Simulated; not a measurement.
Calculated with an electronic-structure code (gas phase, PBE0-D4/def2-TZVP geometries, no zero-point term in ΔE). CCSD(T)/CBS adds triple-zeta CCSD(T) − MP2 to the extrapolated MP2 energy (def2 sets, frozen cores). DFT in def2-TZVPP. For Br outer-core shells are correlated without core-valence functions, which leaves a few kJ/mol of doubt a bond. Scalar relativity is left out up to krypton. One conformer a species, not always the lowest.

Reaction (formal exchange of groups at a B–Si bond): `C[SiH2]BBr` + `CC=C=S` → `S=C=CBBr` + `C[SiH2]C`

CCSD(T)/CBS gives -28.6 kcal/mol.

Task: Another level gave -28.1 kcal/mol. Which?
A. PBE-D4/def2-TZVPP
B. r2SCAN/def2-TZVPP
C. ωB97X-V/def2-TZVPP
D. ωB97M-V/def2-TZVPP

Result: C. ωB97X-V -28.1, ωB97M-V -30.2, PBE-D4 -29.2, r2SCAN -31.6 kcal/mol.

Largest T1 diagnostic among the species: 0.016.

In def2-TZVPP, CCSD(T) changes the Hartree–Fock value by −0.8 kcal/mol (the triples alone add −0.7 kcal/mol) and MP2 changes it by −4.6 kcal/mol.

CCSD(T)/CBS has its own doubt, a few kJ/mol and more with outer-core shells, so smaller differences from it don't rank the levels.

Wall-clock times of runs on species here (7 to 11 atoms): PBE-D4/def2-TZVPP single point (4 runs), 1.5 to 2.3 s each; PBE0-D4/def2-TZVP vibrational analysis (3 runs), 62 s to 1.7 min each. They ran on 2 to 4 threads of various Arm Neoverse and Intel Xeon processors (where recorded). Some hosts were shared with other jobs. The program was a development build.
